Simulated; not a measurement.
Values are calculated unless marked as measured or tabulated.
Species: Se II. Configuration: [Ar] 3d10 4s2 4p3. Level of theory: scalar-relativistic Kohn-Sham, PBE, spin-polarised, spherical densities, finite nucleus; open shells are filled with parallel spins first; Fermi nuclear charge, rms radius 4.14 fm (a radial shooting solver on a logarithmic mesh with Libxc functionals).

X-ray form factor f0, the Fourier transform of the density (f0(0) = 33):

| sin(theta)/lambda (1/angstrom) | f0 (electrons) |
|---|---|
| 0.05 | 32.452 |
| 0.1 | 30.993 |
| 0.15 | 29.041 |
| 0.2 | 26.989 |
| 0.25 | 25.059 |
| 0.3 | 23.318 |
| 0.4 | 20.292 |
| 0.5 | 17.633 |
| 0.6 | 15.235 |
| 0.8 | 11.367 |
| 1 | 8.827 |
| 1.25 | 7.042 |
| 1.5 | 6.062 |
| 2 | 4.770 |

Timing: the calculation behind this took 0.18 s of wall time on one thread (processor not recorded).
